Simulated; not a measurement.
Isolated molecules relaxed with PBE0-D4/def2-TZVP; ΔE leaves out vibrations. CBS: MP2 limit from def2 TZ/QZ plus the TZ coupled-cluster correction, frozen cores. This one scheme is used for every species. Functionals use def2-TZVPP. B3LYP here is the variant with VWN-RPA as its local correlation; programs differ in this. Elements past krypton have def2 core potentials. For Sn outer-core shells are correlated without core-valence functions, which leaves a few kJ/mol of doubt a bond. One conformer a species, not always the lowest.

Consider the ligand exchange at the Sn–C bond: `C[C](=O)[SnH3]` + `OCS` → `SC[O][SnH3]` + acetaldehyde.

```tsv
level	ΔE (kJ/mol)	difference from CCSD(T)/CBS
PBE0-D4	-56.8	7.6
B3LYP-D4	-61.4	3.0
ωB97X-V	-64.8	-0.4
ωB97M-V	-61.8	2.6
B2PLYP	-62.5	1.9
PBE	-51.8	12.6
r2SCAN	-61.2	3.2
PBE0	-55.0	9.4
HF/def2-TZVPP	-71.3	-6.9
MP2/def2-TZVPP	-64.6	-0.2
CCSD/def2-TZVPP	-61.5	2.9
CCSD(T)/def2-TZVPP	-61.2	3.2
HF/def2-QZVPP	-72.2	-7.8
MP2/def2-QZVPP	-66.8	-2.4
SCS-MP2/def2-QZVPP	-68.6	-4.2
CCSD/CBS(def2)	-64.7	-0.3
CCSD(T)/CBS	-64.4	0
```

Largest T1 diagnostic among the species: 0.015.

From PBE to PBE0 (25 % exact exchange), in def2-TZVPP and without D4, ΔE moves by −3.1 kJ/mol. The D4 term adds −3.6 kJ/mol with B3LYP and −1.9 kJ/mol with PBE0; it sums over pairs of atoms, weighted by their polarisabilities, and B3LYP, whose exchange is more repulsive, gets the larger term. In def2-TZVPP, CCSD(T) changes the Hartree–Fock value by +10.1 kJ/mol (the triples alone add +0.3 kJ/mol) and MP2 changes it by +6.7 kJ/mol.

CCSD(T)/CBS has its own doubt, a few kJ/mol and more with outer-core shells, so smaller differences from it don't rank the levels.

Wall times of runs on species here (7 to 10 atoms): PBE0-D4/def2-TZVPP single point (4 runs), 0.75 to 2.9 s each; wB97X-V/def2-TZVPP single point (4 runs), 2 to 8 s each; MP2/def2-QZVPP single point (3 runs), 7.5 to 26 s each; CCSD(T)/def2-TZVPP single point (4 runs), 8.5 s to 2.9 min each. They ran on 2 to 4 threads of Arm Neoverse V1 or Intel Xeon Platinum 8488C. The hosts were shared, so the times are rough. The program was a development build.
